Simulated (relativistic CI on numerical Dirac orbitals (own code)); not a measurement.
## Slater and spin-orbit integrals, Ac⁵¹⁺

Method of calculation: Dirac-Coulomb-Breit CI, separate exchange-only KLI orbitals for each configuration, model QED (radiative potential, 1s self-energy scaled to tabulated hydrogen-like ionisation energies), unscaled Slater integrals (own radial code, finite nucleus).

Slater integrals F^k, G^k are unscaled and averaged over j, outside the closed core [Ar] 3d10; ζ comes from projecting the Hamiltonian with its Breit term on Σ l·s of the shell.

- 4s²4p⁶4d²: F^2(4d,4d) = 312180, F^4(4d,4d) = 212840, ζ(4d) = 162580 cm⁻¹; <r>(4d) = 0.3193, <r^2>(4d) = 0.1167 (bohr units).
- 4s²4p⁶4d4f: ζ(4d) = 162410, F^2(4d,4f) = 315860, F^4(4d,4f) = 204720, G^1(4d,4f) = 305760, G^3(4d,4f) = 216590, G^5(4d,4f) = 160930, ζ(4f) = 33159 cm⁻¹; <r>(4d) = 0.3195, <r^2>(4d) = 0.1169, <r>(4f) = 0.293, <r^2>(4f) = 0.09677 (bohr units).
- 4s²4p⁵4d³: ζ(4p) = 1.3256e+06, F^2(4d,4d) = 312120, F^4(4d,4d) = 212800, F^2(4p,4d) = 311260, G^1(4p,4d) = 382620, G^3(4p,4d) = 245820, ζ(4d) = 162090 cm⁻¹; <r>(4p) = 0.3203, <r^2>(4p) = 0.1165, <r>(4d) = 0.3193, <r^2>(4d) = 0.1167 (bohr units).

Q: Give the Racah parameters of the d shell in 4s²4p⁶4d².

A: B = F²/49 − 5F⁴/441 = 3958 cm⁻¹ and C = 35F⁴/441 = 16892 cm⁻¹.

Averages of the first 10 configurations, taken without configuration mixing, which lowers the lowest level and can move excited configurations by several eV; other configurations of the list can lie among them:

```tsv
Configuration	Parity	States	Average energy above the lowest level (eV)
4s²4p⁶4d²	even	45	67.1
4s²4p⁶4d4f	odd	140	356.0
4s²4p⁵4d³	odd	720	401.9
4s²4p⁵4d²4f	even	3780	687.8
4s4p⁶4d³	even	240	725.2
4s4p⁶4d²4f	odd	1260	1011.3
4s²4p⁶4f5s	odd	28	1206.4
4s²4p⁶4d5s	even	20	918.3
4s²4p⁶4d5p	odd	60	1060.2
4s²4p⁶4f²	even	91	648.6
```

Run time: the calculation behind this needed 2.6 s of wall time on one thread of Intel Xeon Platinum 8488C (Sapphire Rapids). The host was shared with other jobs, which can slow a run.
